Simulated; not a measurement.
CH$_{5}$FNY, SMILES `[CH3][Y]([NH2])[F]` at its PBE0-D4/def2-TZVP geometry, where that method's forces vanish. Total charge 0; spin multiplicity 1. Y: def2 effective core potential.

```xyz
9

C     0.8865   -1.5081    0.2589
Y     0.2005    0.7540    0.4284
N    -1.4395    1.3845   -0.7845
F     1.1331    2.0193    1.6742
H     1.9441   -1.6167   -0.0204
H     0.7798   -2.0576    1.2051
H     0.3128   -2.0737   -0.4881
H    -1.8648    2.3024   -0.8411
H    -1.9525    0.7960   -1.4324
```

**Question.** What forces (eV/Å) does B3LYP-D4/def2-TZVPP give on these atoms? (Estimate.)

**Answer.** The program gave:
```
C1   0.060 -0.208 -0.020
Y2   0.027 -0.018  0.017
N3  -0.109  0.037 -0.082
F4   0.097  0.125  0.127
H5  -0.038  0.006  0.008
H6   0.001  0.020 -0.032
H7   0.022  0.021  0.028
H8  -0.027  0.015 -0.018
H9  -0.032  0.002 -0.027
```

B3LYP here is the variant with VWN-RPA as its local correlation; programs differ in this.

Wall-clock times of runs on this molecule (9 atoms): PBE0-D4/def2-TZVPP single point, 2.1 s; B3LYP-D4/def2-TZVPP single point, 3.3 s; PBE0-D4/def2-TZVP relaxation, 45 s; PBE0-D4/def2-TZVP vibrational analysis, 75 s. They ran on 4 threads of Arm Neoverse V1. The hosts were shared, and the program was a development build.
